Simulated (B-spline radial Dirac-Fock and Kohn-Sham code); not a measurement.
# Photoionisation of californium ions at Al Kα (taken as 1486.9 eV)

Calculated with an atomic code on a B-spline grid, using a relativistic central-field model (Hartree-Slater potential of the initial state, Latter tail, multipole expansion of the photon field, Dirac-Fock thresholds). Cross sections in kb; a dash marks an empty subshell or a threshold above the photon energy.

| ion | configuration | total | 4d5/2 | 5d3/2 | 6s | 6p1/2 | 6p3/2 |
| --- | --- | --- | --- | --- | --- | --- | --- |
| Cf | [Rn] 5f10 7s2 | 1725 | 265 | 40.6 | 2.48 | 1.76 | 5.69 |
| Cf⁴⁺ | [Rn] 5f8 | 1722 | 265 | 41.0 | 2.67 | 1.97 | 6.94 |
| Cf⁵⁺ | [Rn] 5f7 | 1721 | 265 | 41.3 | 2.78 | 2.12 | 7.58 |
